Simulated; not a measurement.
The numbers below are computed, except where a source is named.
Species: Yb2+. Configuration: [Xe] 4f14 (the NIST ground configuration). Code: a radial shooting solver on a logarithmic mesh with Libxc functionals. Model: scalar-relativistic Kohn-Sham, LB94 model potential, spin-unpolarised, spherical densities, finite nucleus; Fermi nuclear charge, rms radius 5.3108 fm.

X-ray form factor f0, the Fourier transform of the density (f0(0) = 68):

sin(theta)/lambda (1/angstrom)  f0 (electrons)
0.05                                    67.356
0.1                                     65.530
0.15                                    62.793
0.2                                     59.497
0.25                                    55.968
0.3                                     52.456
0.4                                     46.010
0.5                                     40.560
0.6                                     35.978
0.8                                     28.729
1                                       23.497
1.25                                    19.204
1.5                                     16.541
2                                       13.024

Run time: the run behind this took 4.2 s of wall time on one thread (processor not recorded).
